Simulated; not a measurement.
Results of a calculation; reference values are marked as such.
Q: Species: Rf3+. Configuration: [Rn] 5f13 7s2 (not the ground configuration). Level of theory: Dirac Kohn-Sham, LDA (Slater exchange, Perdew-Wang correlation), spin-unpolarised, spherical densities, finite nucleus; open shells fill j = l - 1/2 first; Fermi nuclear charge, rms radius 5.95 fm (estimated from 0.836 A^(1/3) + 0.57 fm) (a radial shooting solver on a logarithmic mesh with Libxc functionals). Some entries of the table are withheld. Estimate them.

orbital  occ.  eigenvalue (eV)  <1/r> (bohr^-1)
1s1/2       2        -157047.1            155.6
2s1/2       2        -30842.61            40.65
2p1/2       2        -29942.23            40.85
2p3/2       4        -22758.37            26.31
3s1/2       2        -8106.551            14.52
3p1/2       2        -7677.758            14.48
3p3/2       4        -5970.703            10.61
3d3/2       4        -5294.525            10.51
3d5/2       6        -4977.149            9.847
4s1/2       2        -2235.005            6.221
4p1/2       2        -2031.406              (1)
4p3/2       4        -1559.639              (2)
4d3/2       4        -1238.810            4.631
4d5/2       6        -1157.158            4.394
4f5/2       6        -734.1181            4.168
4f7/2       8        -710.9071            4.079
5s1/2       2              (3)            2.852
5p1/2       2        -471.4399            2.744
5p3/2       4        -344.0319            2.228
5d3/2       4        -216.9472            2.013
5d5/2       6        -198.2836            1.915
6s1/2       2        -111.9944            1.209
6p1/2       2         -84.2547            1.095
6p3/2       4         -62.0714           0.8811
5f5/2       6         -55.2010            1.458
5f7/2       7         -52.0670            1.418
7s1/2       2         -30.3704           0.4904

A: 
(1) 4p1/2 <1/r> (bohr^-1): 6.126
(2) 4p3/2 <1/r> (bohr^-1): 4.798
(3) 5s1/2 eigenvalue (eV): -558.2613

The calculation behind this needed 0.32 s (wall time) on one thread (processor not recorded).
